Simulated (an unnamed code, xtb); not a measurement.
PBE against PBE0 for H6O3Si3 (SMILES O1[SiH2]O[SiH2]O[SiH2]1), multiplicity 1. Each level is taken at its own relaxed geometries (xtb for GFN2-xTB; the unnamed code for the rest; where no basis is named, def2-TZVP; DFT functionals carry a dispersion term only where D3 is named).

The structure compared is the lowest at PBE0 among those that both levels reach and that pass the checks made (modes over 15 cm⁻¹, clear bonding, no singlet with degenerate open orbitals and, where defined, T1 under 0.022 for singlets or 0.03 for open shells and <S²> within 0.1 of the pure value). Its geometry at PBE0:

```xyz
12

Si     1.6619    -0.0823     0.4751
O      0.5926     1.0849     0.9058
Si    -0.9929     1.3071     0.5481
O     -1.4719     0.0729    -0.4206
Si    -0.6691    -1.2247    -1.0231
O      0.8794    -1.1573    -0.4857
H      2.1502    -0.7733     1.6891
H      2.7782     0.5289    -0.2799
H     -1.1586     2.5891    -0.1721
H     -1.7856     1.2865     1.7975
H     -0.6787    -1.1647    -2.5016
H     -1.3057    -2.4672    -0.5326
```
Charge 0, spin multiplicity 1.

```json
[
 {"quantity": "mean O–Si bond (Å)", "GFN2-xTB": "1.626", "PBE": "1.658", "PBE0": "1.640", "PBE − PBE0": "+0.017"},
 {"quantity": "mean Si–H bond (Å)", "GFN2-xTB": "1.454", "PBE": "1.490", "PBE0": "1.480", "PBE − PBE0": "+0.010"},
 {"quantity": "highest mode (cm⁻¹)", "GFN2-xTB": "2351", "PBE": "2194", "PBE0": "2264", "PBE − PBE0": "-69"},
 {"quantity": "harmonic zero-point energy (kcal/mol)", "GFN2-xTB": "40.57", "PBE": "41.42", "PBE0": "43.00", "PBE − PBE0": "-1.57"}
]
```

From some starts the two end differently, for example:
- positions of Si1 and O4 exchanged: PBE gives O[Si@@H]1O[Si@H](O)[SiH2]1 (C1 minimum); PBE0 gives lost Si–O, Si–O, Si–H, Si–H …; formed Si–Si, Si–H, Si–H, O–Si … (bonds: 2 H–O, 5 H–Si, 4 O–Si, 1 Si–Si) (C1 minimum, +90.1 kcal/mol above the structure compared).

The ab initio and DFT runs are restricted. Only some starts were tried; other isomers or loose complexes may lie lower. Modes are matched by rank, not by symmetry. 

PBE0 is itself an approximate functional, so these are differences between two approximations. Differences are taken before rounding.
Bonds are judged by distance (1.2 times the sum of covalent radii, 1.32 for bridging hydrogen, 1.5 where pieces are held stiffly; atoms across a flat four-ring of two O, N, S or halogen bridges, and doubly bridged s-block atoms, are not joined).
